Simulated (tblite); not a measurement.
Start geometry of `O=C(O)[C@@H]1C=C[C@H](Cl)[C@H]1[SiH3]` from a force field or distance geometry (Å):
```
atom  x, y, z in Å
O1     2.1224    0.7665   -1.4733
C2     1.9671    0.2759   -0.3343
O3     3.1070   -0.0790    0.4403
C4     0.6537    0.0241    0.2930
C5     0.5450   -1.4283    0.5899
C6    -0.6249   -1.8714    0.1462
C7    -1.4291   -0.7871   -0.4743
Cl8   -2.0034   -1.2997   -2.0621
C9    -0.5039    0.4022   -0.5520
Si10  -1.4106    1.7953    0.3504
H11    4.0422    0.0483    0.1178
H12    0.6191    0.5687    1.2485
H13    1.3124   -2.0098    1.0806
H14   -0.9924   -2.9062    0.2102
H15   -2.2873   -0.5622    0.2265
H16   -0.2632    0.6850   -1.5846
H17   -1.1891    3.0833   -0.3349
H18   -0.8451    1.8444    1.7070
H19   -2.8297    1.4591    0.3975
```

Q: What comes out of this run: GFN2-xTB geometry optimisation, gas phase (tblite 0.8.0)?

A: 
```
atom  x, y, z in Å
O1     1.9906    0.8472   -1.4885
C2     1.9650    0.3454   -0.3992
O3     3.0750    0.0501    0.2875
C4     0.7172   -0.0283    0.3739
C5     0.6179   -1.5172    0.5667
C6    -0.5648   -1.9850    0.2075
C7    -1.4619   -0.9066   -0.3025
Cl8   -2.1161   -1.3464   -1.9190
C9    -0.5794    0.3485   -0.3676
Si10  -1.4070    1.9264    0.3045
H11    3.8643    0.2807   -0.2278
H12    0.8048    0.4539    1.3551
H13    1.4391   -2.0812    0.9718
H14   -0.8917   -3.0085    0.2528
H15   -2.3473   -0.7853    0.3274
H16   -0.3030    0.5138   -1.4133
H17   -0.4555    3.0302    0.2025
H18   -1.7314    1.6774    1.7142
H19   -2.6256    2.1941   -0.4533
```

The energy falls by 21.4 kcal/mol over 85 L-BFGS steps, the largest force on an atom goes from 4.92 to 0.009 eV/Å, and the atoms move by 0.438 Å rms after alignment. The bond that changes most is C2–O3 (carboxylic acid carbon to acid hydroxyl oxygen), which shortens by 0.085 Å. Bonds longer at the end by more than 0.005 Å: 7 of 19; shorter: 8. Among the angles that change most is C2–O3–H11, from 122.9° to 110.5°. Among the dihedrals that turn most is C4–C9–Si10–H17, from 107° to 58°. Rotational constants go from 1279, 711.1, 592.3 to 1230, 710.7, 577.0 MHz. The orientation of the end geometry is arbitrary; only internal coordinates are fixed.

Its lowest GFN2-xTB frequency is 8 cm⁻¹, too small to tell a flat minimum from a shallow saddle. The numbers are those of one conformer. 3 starts were optimised and ended at 0.00, 0.73 and 0.80 kcal/mol (GFN2-xTB); the lowest of these is shown.

The numbers are calculated, not measured.

Wall times with 19 atoms in the input: GFN2-xTB geometry optimisation, 0.93 s; GFN2-xTB harmonic vibrations run, 1 s. They ran on one thread of Arm Neoverse V1. Each time covers all that its run computed. The hosts were shared with other jobs.
